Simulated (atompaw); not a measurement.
Scattering properties, PAW (atompaw) potential for Ra

atompaw 4.2.0.5 input, output lines left out:

```
Ra 88
GGA-PBE scalarrelativistic loggrid 2001 logderivrange -2 5 176
7 7 6 4 0 0
7 0 1
7 1 0
6 2 1
0 0 0
c
c
c
c
c
c
v
c
c
c
c
c
v
c
c
c
v
c
2
3.00 2.20 2.05 2.10
y
0.65
n
y
3.4
n
y
2.6
n
custom polynom vanderbiltortho sinc
3 0 troulliermartins
3.00
3.00
3.00
3.00
3.00
3.00
```

The phase is arctan(r·u′/u) with u = r·R(r), unwrapped; energies in Ry, scanned from -2 to 5 Ry. A pole is an energy at which the radial function vanishes at the test radius. The pseudo phase is shifted by a multiple of π to meet the all-electron one at the reference energy, and phase errors are pseudo minus all-electron; the curves can meet again beyond the range given. Levels narrower than the energy grid can be missing from the lists of poles.

Problem. For each channel, where are the poles, and over which energies does the pseudopotential scatter like the atom?

Solution.

```tsv
channel	radius (bohr)	reference energy (Ry)	poles, all-electron	poles, pseudo	unbroken range about the reference energy with phases within 0.05 rad	phase error 1 Ry above the reference energy (rad)
s	3.02	-0.23	3.43	3.35	the whole range	-0.000
p	3.02	-0.07	-0.73	-0.74, 2.40	-1.1 to 1.6	-0.006
d	3.02	-0.08	1.47	1.46, 4.81	below 3.8	-0.001
```

Note: ghost states, extra bound levels that the all-electron valence spectrum of the same l lacks: s at -68.7 eV, s at -35.5 eV, p at -16.6 eV. A true bound ghost makes a file unfit for plane-wave use.

Phases in the d channel:

```
E (Ry)  all-electron  pseudo
 -2.00         1.309   1.308
 -1.52         1.258   1.258
 -1.04         1.166   1.166
 -0.56         0.942   0.942
 -0.08         0.038   0.038
  0.40        -1.137  -1.137
  0.88        -1.434  -1.435
  1.36        -1.553  -1.553
  1.84        -1.626  -1.627
  2.32        -1.690  -1.690
  2.80        -1.762  -1.762
  3.28        -1.871  -1.873
  3.76        -2.112  -2.147
  4.24        -2.966  -3.454
  4.72        -4.091  -4.586
```

Cost: the atompaw run behind this took 12 s (wall time) on one thread (processor not recorded).
